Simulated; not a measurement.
Ligand exchange: C5H12 + Cd(CH3)Cl → C4H9Cl + Cd(CH3)2

Gas-phase species: C5H12 (isopentane) `CCC(C)C`, singlet; Cd(CH3)Cl, singlet; C4H9Cl `CC(C)CCl`, singlet; Cd(CH3)2 (dimethylcadmium), singlet. The partners trade CH3 for Cl: C–CH3 and Cd–Cl bonds give way to C–Cl and Cd–CH3.

Shapes, held fixed at every level: PBE0-D4/def2-TZVP. Flexible molecules stand in one conformer, not always the lowest. Programs: an electronic-structure code. Electronic energies: no zero-point or thermal term.

```
             level                    kind  ΔE (kJ/mol)  less CCSD(T)/def2-TZVPP
     HF/def2-TZVPP            Hartree–Fock       +202.9                    +38.8
  SPW92/def2-TZVPP                     LDA       +155.6                     -8.5
 PBE-D4/def2-TZVPP                     GGA       +158.3                     -5.8
wB97M-V/def2-TZVPP  range-separated hybrid       +169.9                     +5.8
wB97X-V/def2-TZVPP  range-separated hybrid       +172.5                     +8.4
      MP2/def2-SVP     perturbation theory       +181.4                    +17.3
    MP2/def2-TZVPP     perturbation theory       +160.0                     -4.1
CCSD(T)/def2-TZVPP   coupled cluster or CI       +164.1                      0.0
```

The highest level, CCSD(T)/def2-TZVPP, gives ΔE = +164.1 kJ/mol; the levels span +155.6 to +202.9. The column of differences is taken from that level and isn't an error. No measured value is set beside it here. For atoms past krypton def2 sets carry core potentials with scalar relativity. Outer-core shells of Cd are correlated, in sets that cover them unevenly.

Run times: 26 timed runs behind this (inputs of 6 to 17 atoms) took 0.5 s to 5 min of wall time each (median 9 s), on 2 to 4 threads of AMD EPYC 7R13 or Intel Xeon at 2.7 GHz (where recorded), plus one NVIDIA H100 GPU for 6 of the runs. Some hosts and some GPUs were shared, so the times are rough. The program was a development build.
